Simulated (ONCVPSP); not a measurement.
Np (Z = 93): one change to an ONCV potential, before and after

- Element: Np (Z = 93)
- Generator: ONCVPSP 4.0.1
- Type: optimised norm-conserving Vanderbilt (ONCV)
- Functional: LDA (Perdew-Zunger)
- Relativity: scalar-relativistic
- Frozen core: [Xe] 4f14 5d10
- Valence charge: 15
- Reference configuration: 5f4 6s2 6p6 6d1 7s2
- Partial waves: 6s+7s: rc 2.20 bohr, ncon 4, nbas 7, qcut 6.5 1/bohr, 2 projectors; 6p: rc 2.30 bohr, ncon 4, nbas 7, qcut 5.3 1/bohr, 3 projectors, debl 3.7 Ha; 6d: rc 4.00 bohr, ncon 3, nbas 8, qcut 3.6 1/bohr, 2 projectors, debl 0.9 Ha; 5f: rc 1.30 bohr, ncon 4, nbas 7, qcut 9.4 1/bohr, 1 projector
- Local potential: polynomial inside 0.95 bohr (lpopt 5, dvloc0 0 Ha)
- Core correction: Teter function, fcfact 3.5, rcfact 1.55

All-electron outer shells of the reference configuration (LDA (Perdew-Zunger), scalar-relativistic, ld1.x):

| shell | level (eV) | outermost node (bohr) | outermost maximum (bohr) |
| --- | --- | --- | --- |
| 5d | -104.67 | 0.42 | 0.78 |
| 6s | -50.18 | 0.76 | 1.31 |
| 6p | -24.13 | 0.87 | 1.58 |
| 7s | -4.48 | 1.71 | 3.38 |
| 5f | -4.41 | 0.43 | 1.02 |
| 6d | -2.42 | 1.05 | 2.38 |

Change: d: qcut 2.9.

Cutoffs: the cutoffs (Ha) at which the residual kinetic energy of the hardest occupied pseudo-wave falls to 1 and 0.1 mHa per electron; they do not see the model core or the augmentation charge, which bear on the density cutoff. Errors are all-electron minus pseudo energies relative to the spin-unpolarised reference configuration.

Predict the effect on cutoff, ghosts and configuration errors.

The potential gets neither clearly harder nor softer (68 Ha and 116 Ha → 68 Ha and 116 Ha); both files keep a bound ghost (d, p, s); of the 3 tests that both files solve, the error grows in 3 and shrinks in 0 by more than 15 % and 0.3 meV (median size 4.7 → 7.6 meV).

| quantity | base | changed |
| --- | --- | --- |
| cutoff, loose | 68 Ha | 68 Ha |
| cutoff, tight | 116 Ha | 116 Ha |
| loose cutoff by channel | s 13 Ha, p 10 Ha, d 4.1 Ha, f 68 Ha | s 13 Ha, p 10 Ha, d 3.4 Ha, f 68 Ha |
| bound ghosts | s, p, d | s, p, d |
| GHOST(+) flags under 300 eV | s at 138.1 eV | s at 138.1 eV |
| tests with a reliable result | 3 of 4 | 3 of 4 |
| error for 5f4 6s2 6p6 6d1 7s1, meV [ΔE 7.05 eV] | -4.7 | -6.2 |
| error for 5f4 6s2 6p6 6d1 7s0, meV [ΔE 19.61 eV] | -16 | -25 |
| error for 5f4 6s2 6p6 6d2 7s1, meV [ΔE 2.14 eV] | -1.6 | +7.6 |
| s: phases at 2.24 bohr within 0.05 rad from the reference energy up to (Ha; the scan ends near 5) | 4.5 | 4.5 |
| p: phases at 2.33 bohr within 0.05 rad from the reference energy up to (Ha; the scan ends near 5) | to the end of the scan | to the end of the scan |
| d: phases at 4.07 bohr within 0.05 rad from the reference energy up to (Ha; the scan ends near 5) | 2.2 | 1.9 |
| f: phases at 1.32 bohr within 0.05 rad from the reference energy up to (Ha; the scan ends near 5) | to the end of the scan | to the end of the scan |
| rms error of d²Exc/dni dnj with the model core, mHa | 1.31 | 1.36 |

 A true bound ghost makes a file unfit for plane-wave use even where its test errors are small: the radial tests pick states by their node count and pass the ghost by.

The phases are scanned on a grid, which can step over a narrow ghost, so a range of agreement may be shorter than given.

Cost: two timed runs behind this took 4 s of wall time each, on one thread (processor not recorded).
